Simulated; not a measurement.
Q: Name a neutral molecule of C, F, Si and H with LUMO energy (B3LYP/def2-TZVPP) between -0.90 and -0.60 eV and size of the dipole moment (B3LYP/def2-TZVPP) between 0.45 and 0.75 D (PBE0-D4/def2-TZVP geometry).

A: `C[SiH2][SiH2][SiH2]F` (-0.89 eV, 0.66 D). Other molecules can fit too; these were computed, each in one conformer that needn't be the lowest.

B3LYP here is the variant with VWN-RPA as its local correlation; programs differ in this.

Wall time of a run on this molecule: PBE0-D4/def2-TZVP relaxation, 36 s. It ran on one NVIDIA H100 GPU, with 2 threads of AMD EPYC 7R13. Shared host and GPU; development build.
